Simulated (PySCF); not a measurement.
# [Y(CN)2]+ at several levels of theory

Computed with PySCF 2.14.0 (density fitting, no spin-orbit coupling) at the geometry relaxed with PBE0:

```xyz
5
[Y(CN)2]+ (singlet)
Y     0.0000    0.0000   -0.7070
C     1.8472    0.0000    0.5313
N     2.8588    0.0000    1.1161
C    -1.8472    0.0000    0.5313
N    -2.8588    0.0000    1.1161
```

| level | basis | state | HOMO (eV) | gap (eV) | charge on Y1 (e) | dipole about the centre of mass (D) | largest force component (eV/Å) |
| --- | --- | --- | --- | --- | --- | --- | --- |
| PBE0 | Y def2-SVP with ECP28, C def2-SVP, N def2-SVP | singlet | -14.27 | 5.53 | 1.56 | 8.81 | 0.02 |
| PBE | the same | singlet | -12.62 | 3.14 | 1.42 | 8.16 | 1.49 |
| PBE0 | Y def2-TZVP with ECP28, C def2-TZVP, N def2-TZVP | singlet | -14.25 | 5.50 | 1.76 | 8.87 | 0.79 |

Charges are Mulliken's, which hang on the basis. The relaxation used the grid (50, 194), these runs (75, 302) or, all-electron (x2c bases, spin-free X2C Hamiltonian), (99, 590).

Q: What does TPSSh with Y def2-SVP with ECP28, C def2-SVP, N def2-SVP give here?

A: state singlet, HOMO (eV) -13.42, gap (eV) 4.43, charge on Y1 (e) 1.56, dipole about the centre of mass (D) 8.66, largest force component (eV/Å) 0.60. Time: 3.6 s on 2 threads of Arm Neoverse V1 (shared host), from an already converged density.

In the first row's basis the gap widens with exact exchange: 3.1 eV for PBE (none); 4.4 to 5.5 eV for TPSSh, PBE0 (a fixed share).
